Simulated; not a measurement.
Calculated with an electronic-structure code (gas phase, PBE0-D4/def2-TZVP geometries, no zero-point term in ΔE). CBS: MP2 limit from def2 TZ/QZ plus the TZ coupled-cluster correction, frozen cores. Functionals use def2-TZVPP. B3LYP here is the variant with VWN-RPA as its local correlation; programs differ in this. For Ge outer-core shells are correlated without core-valence functions, which leaves a few kJ/mol of doubt a bond. Scalar relativity is left out up to krypton. One conformer a species, not always the lowest.

Reaction (redistribution): `C[SiH2]C(F)Cl` + `C[SiH2][GeH2][F]` → `F[SiH2]C(F)Cl` + `C[SiH2][GeH2][CH3]`

`C[SiH2]C(F)Cl`:

```xyz
11

C    -0.637   -0.554   -1.330
Si    0.776   -0.149   -0.190
C     0.107    0.711    1.379
F    -0.548    1.871    1.050
Cl   -1.034   -0.378    2.214
H    -1.336   -1.240   -0.849
H    -0.269   -1.020   -2.247
H    -1.177    0.356   -1.602
H     1.737    0.798   -0.816
H     1.509   -1.356    0.272
H     0.871    0.960    2.119
```

`C[SiH2][GeH2][F]`:

Cartesian coordinates in Å:
```
C -0.348 0.829 -1.482
Si -0.417 0.736 0.385
Ge 0.688 -1.238 1.144
F -0.009 -2.554 0.212
H -0.801 -0.062 -1.921
H 0.685 0.893 -1.831
H -0.887 1.706 -1.846
H -1.822 0.694 0.873
H 0.258 1.905 1.017
H 2.197 -1.292 0.831
H 0.455 -1.617 2.618
```

`F[SiH2]C(F)Cl`:

Cartesian coordinates in Å:
```
F -0.578 1.893 0.628
Si 0.063 0.865 -0.408
C 0.091 -0.847 0.418
F 0.706 -1.734 -0.429
Cl -1.574 -1.378 0.731
H 1.453 1.290 -0.691
H -0.769 0.793 -1.627
H 0.608 -0.882 1.379
```

`C[SiH2][GeH2][CH3]`:

Cartesian coordinates in Å:
```
C 1.594 0.773 1.264
Si -0.243 0.408 1.396
Ge -0.961 -1.021 -0.370
C -0.565 -0.234 -2.123
H 2.177 -0.149 1.323
H 1.919 1.434 2.071
H 1.825 1.259 0.314
H -1.016 1.682 1.326
H -0.547 -0.226 2.710
H -0.245 -2.386 -0.263
H -2.475 -1.294 -0.266
H -0.893 -0.901 -2.921
H 0.508 -0.066 -2.229
H -1.079 0.721 -2.233
```

| level | ΔE (kJ/mol) | difference from CCSD(T)/CBS |
| --- | --- | --- |
| PBE-D4 | -46.4 | 14.2 |
| r2SCAN-D4 | -51.3 | 9.3 |
| B3LYP-D4 | -50.9 | 9.7 |
| ωB97X-V | -49.5 | 11.1 |
| B2PLYP | -55.0 | 5.6 |
| PBE | -46.6 | 14.0 |
| r2SCAN | -51.3 | 9.3 |
| PBE0 | -50.9 | 9.7 |
| B3LYP | -51.2 | 9.4 |
| HF/def2-TZVPP | -55.2 | 5.4 |
| SCS-MP2/def2-TZVPP | -60.1 | 0.5 |
| CCSD/def2-TZVPP | -60.6 | 0.0 |
| CCSD(T)/def2-TZVPP | -59.9 | 0.7 |
| HF/def2-QZVPP | -54.7 | 5.9 |
| HF/CBS(def2) | -54.7 | 5.9 |
| MP2/CBS(def2) | -63.7 | -3.1 |
| CCSD(T)/CBS | -60.6 | 0 |

Largest T1 diagnostic among the species: 0.012.

From PBE to PBE0 (25 % exact exchange), in def2-TZVPP and without D4, ΔE moves by −4.3 kJ/mol. In def2-TZVPP, CCSD(T) changes the Hartree–Fock value by −4.6 kJ/mol (the triples alone add +0.7 kJ/mol) and MP2 changes it by −7.7 kJ/mol.

CCSD(T)/CBS has its own doubt, a few kJ/mol and more with outer-core shells, so smaller differences from it don't rank the levels.

Wall times of runs on species here (8 to 14 atoms): PBE-D4/def2-TZVPP single point (4 runs), 1.9 to 5 s each on 2 to 4 threads, plus one NVIDIA H100 GPU for one of the runs; B3LYP-D4/def2-TZVPP single point (4 runs), 2.7 to 4.3 s each on 2 to 4 threads, plus one NVIDIA H100 GPU for one of the runs; r2SCAN-D4/def2-TZVPP single point (4 runs), 4.2 to 4.8 s each on 2 to 4 threads, plus one NVIDIA H100 GPU for one of the runs; MP2/def2-QZVPP single point (4 runs), 7 to 20 s each on 2 to 4 threads, plus one NVIDIA H100 GPU for one of the runs; PBE0-D4/def2-TZVP relaxation (4 runs), 20 to 41 s each on 2 to 4 threads, plus one NVIDIA H100 GPU for one of the runs; PBE0-D4/def2-TZVP vibrational analysis (2 runs), 92 s to 2.4 min each on 4 threads. They ran on various AMD EPYC and Arm Neoverse processors (where recorded). Some hosts and some GPUs were shared, so the times are rough. The program was a development build.
